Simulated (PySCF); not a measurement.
Computed with PySCF with ωB97X-D3(BJ)/def2-TZVP // PBE0-D3(BJ)/def2-TZVP.

```python
import json, numpy as np
from pyscf import gto, dft
from fastk import lowrank_exchange
atoms = """
B     -0.034363    -1.105775     0.001250
C     -1.242649    -0.369714    -0.032161
B     -0.106632     0.615129    -0.004047
B      1.329290    -0.370661     0.035892
H     -2.317442    -0.359144    -0.060640
H     -0.124906     1.804608    -0.006852
H      2.496702    -0.214444     0.066559
"""
def scf(charge, spin, dm0=None):
    mol = gto.M(atom=atoms, basis='def2-tzvp', ecp={}, charge=charge, spin=spin, verbose=4, max_memory=3780)
    mf = dft.KS(mol, xc='wb97x-d3bj').density_fit(auxbasis="def2-universal-jkfit")
    mf.grids.level = 3
    mf.conv_tol = 1e-8
    mf.max_cycle = 60
    mf.kernel(dm0)
    if not mf.converged:
        mf = mf.newton().run(mf.mo_coeff, mf.mo_occ).undo_soscf()
    return mf
mf = scf(0, 0)
lowrank_exchange(mf)  # same exchange matrices as the stock routine, built faster for response steps
e, occ = np.ravel(mf.mo_energy), np.ravel(mf.mo_occ)
ev = 27.211386245988
occupied, empty = np.sort(e[occ > 0]) * ev, np.sort(e[occ == 0]) * ev
print("highest occupied levels (eV):", np.round(occupied[-6:], 3))
print("lowest empty levels (eV):", np.round(empty[:6], 3))
res = dict(converged=bool(mf.converged), energy=mf.e_tot, dispersion=float(mf.get_dispersion()) if mf.do_disp() else 0.0, nlc=bool(mf.do_nlc()), nao=mf.mol.nao, cycles=mf.cycles,
           occupied=occupied[-8:].tolist(), empty=empty[:8].tolist(), dipole=mf.dip_moment().tolist(), s2=float(mf.spin_square()[0]),
           mulliken=mf.mulliken_pop(verbose=3)[1].tolist(), meta_lowdin=mf.mulliken_meta(verbose=3)[1].tolist())
mf.grids = dft.gen_grid.Grids(mf.mol).set(level=1).build()  # coarser grid for the response steps
for singlet, n in ((True, 6), (False, 3)):
    td = mf.TDA(); td.singlet = singlet; td.nstates = n; td.conv_tol = 1e-4; td.kernel(); td.analyze(verbose=3)
    res["singlets" if singlet else "triplets"] = dict(e=(td.e * ev).tolist(), converged=np.ravel(td.converged).tolist(), f=td.oscillator_strength().tolist() if singlet else None)
dm = mf.make_rdm1()
res["vertical"] = []
for charge, spin in [(1, 1)]:
    ion = scf(charge, spin, np.array([dm / 2, dm / 2]) if dm.ndim == 2 else dm.sum(0))
    res["vertical"].append(dict(charge=charge, spin=spin, energy=ion.e_tot, converged=bool(ion.converged), s2=float(ion.spin_square()[0]), homo=float(np.ravel(ion.mo_energy)[np.ravel(ion.mo_occ) > 0].max() * ev)))
json.dump(res, open("result.json", "w"))
```

Output (fastk is a local helper that only speeds up exchange builds; the second block of atomic charges is the meta-Löwdin one):

```
nuclear repulsion = 68.5625652300086
number of shells = 56
number of NR pGTOs = 208
number of NR cGTOs = 142
basis = def2-tzvp
ecp = {}

******** <class 'pyscf.df.df_jk.DFRKS'> ********
method = DFRKS
initial guess = minao
damping factor = 0
level_shift factor = 0
DIIS = <class 'pyscf.scf.diis.CDIIS'>
diis_start_cycle = 1
diis_space = 8
diis_damp = 0
SCF conv_tol = 1e-08
SCF conv_tol_grad = None
SCF max_cycles = 60
direct_scf = False
XC library pyscf.dft.libxc version 7.1.2
    S. Lehtola, C. Steigemann, M. J. T. Oliveira, and M. A. L. Marques,  SoftwareX 7, 1–5 (2018)
XC functionals = wb97x-d3bj
    N. Mardirossian and M. Head-Gordon,  Phys. Chem. Chem. Phys. 16, 9904–9924 (2014)
radial grids:
    Treutler-Ahlrichs [JCP 102, 346 (1995); DOI:10.1063/1.469408] (M4) radial grids

becke partition: Becke, JCP 88, 2547 (1988); DOI:10.1063/1.454033
grids dens level: 3
symmetrized grids: False
small_rho_cutoff = 0
Initial guess from minao.
tot grids = 85680
******** <class 'pyscf.df.df.DF'> ********
auxbasis = def2-universal-jkfit
Create RSH-DF object <pyscf.df.df.DF object at 0x11a2bd4e2990> for omega=0.3
******** <class 'pyscf.df.df.DF'> ********
auxbasis = auxmol.basis = def2-universal-jkfit
Calc dispersion correction with DFTD3.
Parameters: xc=wb97x, version=d3bj, atm=False
init E= -115.296150937956
  HOMO = -0.266316412193611  LUMO = -0.116451615243221  gap/eV = 4.07803
cycle= 1 E= -114.450818335921  delta_E= 0.845  |g|= 0.254  |ddm|= 2.12
  HOMO = -0.353187338489498  LUMO = -0.0165416541156773  gap/eV = 9.16060
cycle= 2 E= -114.470832482582  delta_E= -0.02  |g|= 0.152  |ddm|= 0.427
  HOMO = -0.356028358386059  LUMO = -0.0212033024190852  gap/eV = 9.11105
cycle= 3 E= -114.476785990412  delta_E= -0.00595  |g|= 0.0616  |ddm|= 0.144
  HOMO = -0.362224935305647  LUMO = -0.0198458469935865  gap/eV = 9.31661
cycle= 4 E= -114.477985050428  delta_E= -0.0012  |g|= 0.0159  |ddm|= 0.0732
  HOMO = -0.359371476428482  LUMO = -0.0183354847161219  gap/eV = 9.28006
cycle= 5 E= -114.478068870522  delta_E= -8.38e-05  |g|= 0.00232  |ddm|= 0.0215
  HOMO = -0.35963895830988  LUMO = -0.0183057251497516  gap/eV = 9.28815
cycle= 6 E= -114.478074336392  delta_E= -5.47e-06  |g|= 0.000657  |ddm|= 0.00782
  HOMO = -0.359692884963998  LUMO = -0.0182844305859717  gap/eV = 9.29020
cycle= 7 E= -114.47807499517  delta_E= -6.59e-07  |g|= 0.000296  |ddm|= 0.00274
  HOMO = -0.359682902112841  LUMO = -0.0182508281854474  gap/eV = 9.29084
cycle= 8 E= -114.478075070129  delta_E= -7.5e-08  |g|= 0.000115  |ddm|= 0.000594
  HOMO = -0.359685405644999  LUMO = -0.0182437714372838  gap/eV = 9.29110
cycle= 9 E= -114.478075087363  delta_E= -1.72e-08  |g|= 3.42e-05  |ddm|= 0.000325
  HOMO = -0.359690442022213  LUMO = -0.0182465529694049  gap/eV = 9.29116
cycle= 10 E= -114.478075089019  delta_E= -1.66e-09  |g|= 1.02e-05  |ddm|= 0.000114
  HOMO = -0.359689346680717  LUMO = -0.0182446768453985  gap/eV = 9.29118
Extra cycle  E= -114.478075089123  delta_E= -1.04e-10  |g|= 5.01e-06  |ddm|= 2.3e-05
converged SCF energy = -114.478075089123
highest occupied levels (eV): [-15.977 -15.175 -13.303 -11.629 -11.117  -9.788]
lowest empty levels (eV): [-0.496  1.467  1.891  3.03   3.472  3.734]
Calc dispersion correction with DFTD3.
Parameters: xc=wb97x, version=d3bj, atm=False
Dipole moment(X, Y, Z, Debye): -0.46950,  0.16422, -0.01281
 ** Mulliken atomic charges  **
charge of    0B =     -0.18020
charge of    1C =     -0.08572
charge of    2B =     -0.09406
charge of    3B =      0.06634
charge of    4H =      0.16264
charge of    5H =      0.05120
charge of    6H =      0.07982
 ** Mulliken atomic charges  **
charge of    0B =     -0.03358
charge of    1C =     -0.16269
charge of    2B =     -0.04875
charge of    3B =     -0.00390
charge of    4H =      0.15671
charge of    5H =      0.04085
charge of    6H =      0.05136
tot grids = 28136

******** <class 'pyscf.tdscf.rks.TDA'> for <class 'pyscf.df.df_jk.DFRKS'> ********
nstates = 6 singlet
deg_eia_thresh = 1.000e-03
wfnsym = None
conv_tol = 0.0001
eigh lindep = 1e-12
eigh level_shift = 0
eigh max_cycle = 100

Excitation energies (eV)
[3.04745677 5.06920666 5.33447933 5.84462053 6.48935695 6.6109868 ]

** Singlet excitation energies and oscillator strengths **
Excited State   1:      3.04746 eV    406.84 nm  f=0.0005
Excited State   2:      5.06921 eV    244.58 nm  f=0.0010
Excited State   3:      5.33448 eV    232.42 nm  f=0.0526
Excited State   4:      5.84462 eV    212.13 nm  f=0.0089
Excited State   5:      6.48936 eV    191.06 nm  f=0.0030
Excited State   6:      6.61099 eV    187.54 nm  f=0.0277

******** <class 'pyscf.tdscf.rks.TDA'> for <class 'pyscf.df.df_jk.DFRKS'> ********
nstates = 3 triplet
deg_eia_thresh = 1.000e-03
wfnsym = None
conv_tol = 0.0001
eigh lindep = 1e-12
eigh level_shift = 0
eigh max_cycle = 100

Excitation energies (eV)
[2.59054415 3.78147227 4.61503258]

** Triplet excitation energies and oscillator strengths **
Excited State   1:      2.59054 eV    478.60 nm  f=0.0000
Excited State   2:      3.78147 eV    327.87 nm  f=0.0000
Excited State   3:      4.61503 eV    268.65 nm  f=0.0000

nuclear repulsion = 68.5625652300086
number of shells = 56
number of NR pGTOs = 208
number of NR cGTOs = 142
basis = def2-tzvp
ecp = {}

******** <class 'pyscf.df.df_jk.DFUKS'> ********
method = DFUKS
initial guess = minao
damping factor = 0
level_shift factor = 0
DIIS = <class 'pyscf.scf.diis.CDIIS'>
diis_start_cycle = 1
diis_space = 8
diis_damp = 0
SCF conv_tol = 1e-08
SCF conv_tol_grad = None
SCF max_cycles = 60
direct_scf = False
number electrons alpha = 12  beta = 11
XC library pyscf.dft.libxc version 7.1.2
    S. Lehtola, C. Steigemann, M. J. T. Oliveira, and M. A. L. Marques,  SoftwareX 7, 1–5 (2018)
XC functionals = wb97x-d3bj
    N. Mardirossian and M. Head-Gordon,  Phys. Chem. Chem. Phys. 16, 9904–9924 (2014)
radial grids:
    Treutler-Ahlrichs [JCP 102, 346 (1995); DOI:10.1063/1.469408] (M4) radial grids

becke partition: Becke, JCP 88, 2547 (1988); DOI:10.1063/1.454033
grids dens level: 3
symmetrized grids: False
small_rho_cutoff = 0
tot grids = 85680
******** <class 'pyscf.df.df.DF'> ********
auxbasis = def2-universal-jkfit
Create RSH-DF object <pyscf.df.df.DF object at 0x11a277e010d0> for omega=0.3
******** <class 'pyscf.df.df.DF'> ********
auxbasis = auxmol.basis = def2-universal-jkfit
Calc dispersion correction with DFTD3.
Parameters: xc=wb97x, version=d3bj, atm=False
init E= -114.478075089123
  alpha nocc = 12  HOMO = -0.359690211744748  LUMO = -0.0182456438073935
  beta  nocc = 11  HOMO = -0.40854117910489  LUMO = -0.359690211744748

WARN: HOMO -0.359690211744748 >= LUMO -0.359690211744748

cycle= 1 E= -114.078886850086  delta_E= 0.399  |g|= 0.211  |ddm|= 0.464
  alpha nocc = 12  HOMO = -0.707154276438411  LUMO = -0.312790798980696
  beta  nocc = 11  HOMO = -0.699685827767081  LUMO = -0.439573174384405
  HOMO = -0.699685827767  LUMO = -0.439573174384  gap/eV = 7.07803
cycle= 2 E= -114.108523389997  delta_E= -0.0296  |g|= 0.133  |ddm|= 0.317
  alpha nocc = 12  HOMO = -0.660839656305628  LUMO = -0.268752711706885
  beta  nocc = 11  HOMO = -0.667622505838358  LUMO = -0.373264337636964
  HOMO = -0.660839656306  LUMO = -0.373264337637  gap/eV = 7.82532
cycle= 3 E= -114.118085903459  delta_E= -0.00956  |g|= 0.0388  |ddm|= 0.124
  alpha nocc = 12  HOMO = -0.655063357310092  LUMO = -0.257853437420646
  beta  nocc = 11  HOMO = -0.654564654075413  LUMO = -0.363889890949512
  HOMO = -0.654564654075  LUMO = -0.36388989095  gap/eV = 7.90966
cycle= 4 E= -114.118934373471  delta_E= -0.000848  |g|= 0.0134  |ddm|= 0.0346
  alpha nocc = 12  HOMO = -0.654261060787661  LUMO = -0.257188058216631
  beta  nocc = 11  HOMO = -0.65550417164674  LUMO = -0.360232021015445
  HOMO = -0.654261060788  LUMO = -0.360232021015  gap/eV = 8.00094
cycle= 5 E= -114.119105245696  delta_E= -0.000171  |g|= 0.00349  |ddm|= 0.0196
  alpha nocc = 12  HOMO = -0.654521017826016  LUMO = -0.257239646443981
  beta  nocc = 11  HOMO = -0.655481151489985  LUMO = -0.359635696124329
  HOMO = -0.654521017826  LUMO = -0.359635696124  gap/eV = 8.02424
cycle= 6 E= -114.119142169965  delta_E= -3.69e-05  |g|= 0.002  |ddm|= 0.00748
  alpha nocc = 12  HOMO = -0.654709907947048  LUMO = -0.257246078758754
  beta  nocc = 11  HOMO = -0.655571186117332  LUMO = -0.35945519132575
  HOMO = -0.654709907947  LUMO = -0.359455191326  gap/eV = 8.03429
cycle= 7 E= -114.119156700923  delta_E= -1.45e-05  |g|= 0.00133  |ddm|= 0.00366
  alpha nocc = 12  HOMO = -0.654774719165238  LUMO = -0.257350222486082
  beta  nocc = 11  HOMO = -0.655788371268868  LUMO = -0.359356077050123
  HOMO = -0.654774719165  LUMO = -0.35935607705  gap/eV = 8.03875
cycle= 8 E= -114.119166471433  delta_E= -9.77e-06  |g|= 0.000717  |ddm|= 0.00384
  alpha nocc = 12  HOMO = -0.654755197644084  LUMO = -0.257352051023112
  beta  nocc = 11  HOMO = -0.655780981880568  LUMO = -0.359310087166225
  HOMO = -0.654755197644  LUMO = -0.359310087166  gap/eV = 8.03947
cycle= 9 E= -114.119170366366  delta_E= -3.89e-06  |g|= 0.000368  |ddm|= 0.00284
  alpha nocc = 12  HOMO = -0.654748116714018  LUMO = -0.257333451983207
  beta  nocc = 11  HOMO = -0.655835326810684  LUMO = -0.359293746541795
  HOMO = -0.654748116714  LUMO = -0.359293746542  gap/eV = 8.03972
cycle= 10 E= -114.119171449419  delta_E= -1.08e-06  |g|= 0.000157  |ddm|= 0.00168
  alpha nocc = 12  HOMO = -0.65474492454969  LUMO = -0.257335486395199
  beta  nocc = 11  HOMO = -0.655828548909909  LUMO = -0.359281074605569
  HOMO = -0.65474492455  LUMO = -0.359281074606  gap/eV = 8.03998
cycle= 11 E= -114.119171607306  delta_E= -1.58e-07  |g|= 6.15e-05  |ddm|= 0.000676
  alpha nocc = 12  HOMO = -0.654748910469864  LUMO = -0.257331894883155
  beta  nocc = 11  HOMO = -0.655837532924031  LUMO = -0.359279376308418
  HOMO = -0.65474891047  LUMO = -0.359279376308  gap/eV = 8.04014
cycle= 12 E= -114.119171625996  delta_E= -1.87e-08  |g|= 2.43e-05  |ddm|= 0.000233
  alpha nocc = 12  HOMO = -0.654753924536464  LUMO = -0.257333346149611
  beta  nocc = 11  HOMO = -0.655839912515893  LUMO = -0.359285740380365
  HOMO = -0.654753924536  LUMO = -0.35928574038  gap/eV = 8.04010
cycle= 13 E= -114.119171628086  delta_E= -2.09e-09  |g|= 1.7e-05  |ddm|= 7.1e-05
  alpha nocc = 12  HOMO = -0.654749925733321  LUMO = -0.257332143451773
  beta  nocc = 11  HOMO = -0.655841081590769  LUMO = -0.359281534487284
  HOMO = -0.654749925733  LUMO = -0.359281534487  gap/eV = 8.04010
Extra cycle  E= -114.119171628358  delta_E= -2.71e-10  |g|= 1.65e-05  |ddm|= 2.48e-05
converged SCF energy = -114.119171628358  <S^2> = 0.75682577  2S+1 = 2.0068142
```

Cost: about 80 core-seconds (a rough figure).
